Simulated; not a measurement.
Basis-set extrapolation for C₂H₈SSi₂, SMILES `C[SiH]([SiH3])C=S` (PBE0-D4/def2-TZVP geometry, frozen core). Multiplicity 1, RHF reference.

```
                       def2-TZVPP    def2-QZVPP
                 HF  -1055.829702  -1055.862335
    MP2 correlation     -0.758626     -0.813104
CCSD(T) correlation     -0.867339       not run
```

Energies in hartree. Use E(X) = E(∞) + A·exp(−7.88·√X) for Hartree–Fock and E(X) = E(∞) + B·X^(−2.97) for correlation, with X = 3 and 4, and add CCSD(T) minus MP2 of the smaller set to the MP2 limit.

**Question.** What is the CCSD(T) energy at the basis-set limit?

**Answer.** HF limit: -1055.862335 + (-0.032633) × 0.13774 = -1055.86683. MP2 limit: -0.813104 + (-0.054478) × 0.74074 = -0.85346. Higher-order term: -0.867339 − (-0.758626) = -0.10871. Total: -1056.82900 hartree, 346.5 kJ/mol below CCSD(T)/def2-TZVPP.

Wall-clock times of runs on this molecule (13 atoms): PBE0-D4/def2-TZVPP single point, 3.9 s; CCSD(T)/def2-TZVPP single point, 3.5 min. They ran on 4 threads of Arm Neoverse V2. The hosts were shared, and the program was a development build.
